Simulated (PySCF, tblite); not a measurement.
Isomers of C5H6F3O2 (doublet state). Level: GFN2-xTB in tblite, geometry and Hessian alike; calculated harmonic values, unscaled, isolated species. The method is semi-empirical: single wavenumbers can be off by several per cent or more. One conformer each. Open shells enter through the occupations alone, without spin polarisation, and single modes of such species can be off by tens of per cent.

Electronic energies: B3LYP/pcH-1 single points on the GFN2-xTB geometries (PySCF, gas phase).

```json
{"SMILES": "[CH2][C@@H](C(F)F)[C@@H](F)C(=O)O", "electronic energy, lowest = 0 (kcal/mol)": "3.4"}
{"SMILES": "C[C](O)O/C(F)=C\\C(F)F", "electronic energy, lowest = 0 (kcal/mol)": "28.5"}
{"SMILES": "CC(=O)O[C@H](F)[CH]C(F)F", "electronic energy, lowest = 0 (kcal/mol)": "0.3"}
{"SMILES": "C[C@@H](C(=O)O)[C@@H](F)[C](F)F", "electronic energy, lowest = 0 (kcal/mol)": "0.0"}
```

**Question.** How do GFN2-xTB zero-point energies change the relative energies?

**Answer.** 
| SMILES | ZPE (kcal/mol) | of it from modes above 1550 cm⁻¹ | electronic (kcal/mol) | with ZPE, lowest = 0 (kcal/mol) | lowest mode (cm⁻¹) | rings |
| --- | --- | --- | --- | --- | --- | --- |
| C[C@@H](C(=O)O)[C@@H](F)[C](F)F | 67.1 | 29.0 | 0.0 | 1.7 | 34 | 0 |
| CC(=O)O[C@H](F)[CH]C(F)F | 65.0 | 28.0 | 0.3 | 0.0 | 20 | 0 |
| [CH2][C@@H](C(F)F)[C@@H](F)C(=O)O | 65.8 | 29.1 | 3.4 | 3.8 | 34 | 0 |
| C[C](O)O/C(F)=C\C(F)F | 65.1 | 28.9 | 28.5 | 28.3 | 22 | 0 |

The zero-point energies span 2.1 kcal/mol, from `CC(=O)O[C@H](F)[CH]C(F)F` to `C[C@@H](C(=O)O)[C@@H](F)[C](F)F`. With it `CC(=O)O[C@H](F)[CH]C(F)F` becomes the lowest.

**Question.** And how do the electronic energies of GFN2-xTB itself compare?

**Answer.** `C[C@@H](C(=O)O)[C@@H](F)[C](F)F` 0.0; `CC(=O)O[C@H](F)[CH]C(F)F` 0.6; `[CH2][C@@H](C(F)F)[C@@H](F)C(=O)O` 8.1; `C[C](O)O/C(F)=C\C(F)F` 7.9 kcal/mol, lowest = 0. Against the energies above, taken from the same isomer `C[C@@H](C(=O)O)[C@@H](F)[C](F)F`, the largest difference is 20.6 kcal/mol.

Wall time of the runs with 16 atoms in the input: PySCF (4 runs), 1.7 to 2.8 min each. They ran on one thread of Arm Neoverse N1 or Arm Neoverse V1. The hosts were shared with other jobs, which can slow a run.
